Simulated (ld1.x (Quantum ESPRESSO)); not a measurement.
# Pu: ultrasoft pseudisation with BP86, non-relativistic reference atom.

```json
{
  "Element": "Pu",
  "Generator": "ld1.x (Quantum ESPRESSO) 7.5",
  "Type": "ultrasoft",
  "Functional": "BP86",
  "Relativity": "non-relativistic",
  "Frozen core": "[Xe] 4f14 5d10",
  "Valence charge": "16",
  "Reference configuration": "5f6 6s2 6p6 6d0 7s2 7p0",
  "Partial waves": "6s (bound): rcut 2.10, rcutus 2.35 bohr; 7s (bound): rcut 2.10, rcutus 2.35 bohr; 6p (bound): rcut 2.80, rcutus 3.25 bohr; 7p (bound, empty): rcut 2.80, rcutus 3.25 bohr; 6d (bound, empty): rcut 1.95, rcutus 2.65 bohr; 6d channel at 1.15 Ry: rcut 1.95, rcutus 2.65 bohr; 5f (bound): rcut 1.10, rcutus 1.35 bohr; 5f channel at 2.45 Ry: rcut 1.10, rcutus 1.35 bohr",
  "Local potential": "all-electron potential smoothed inside 2.85 bohr (lloc = -2)",
  "Core correction": "a·sin(br)/r model core inside 1.28 bohr",
  "Augmentation charge": "built from norm-conserving waves at rcut, not smoothed further"
}
```

Poles of the logarithmic derivatives, all-electron (AE) and pseudo (PS). s: poles at -2.5, 1.8 (AE) and -2.6, -1.9, 2.7 (PS) Ry. p: poles at -1.5, 2.6 (AE) and -1.5, 0.7 (PS) Ry. d: poles at 0.3, 4.3 (AE) and 0.2, 4.4 (PS) Ry. f: poles at -0.6, 2.5 (AE) and -0.7, 2.4 (PS) Ry. Test radius 3.54 bohr.

* Configuration tests: test run stopped at test 7 of 7 (negative rho)
* Lowest eigenvalue of the overlap operator: -0.17 (d channel); it is negative, so in a basis up to 400 Ry S is not positive definite and the file is unfit for use

An occupied level of the Bessel-basis test differs from the generator's by 0.48 Ry, so cutoffs and ghosts were not judged. Its overlap operator is not positive definite in a basis up to 400 Ry (lowest eigenvalue d -0.17), so the file is unfit for use: the generalised eigenproblem breaks down once the basis is large enough, and its test numbers describe a broken file. The potential misses its own reference levels by up to 1.3 eV, so it is not fit for use.

Timing: the run behind this took 3.5 s of wall time on one thread (processor not recorded).
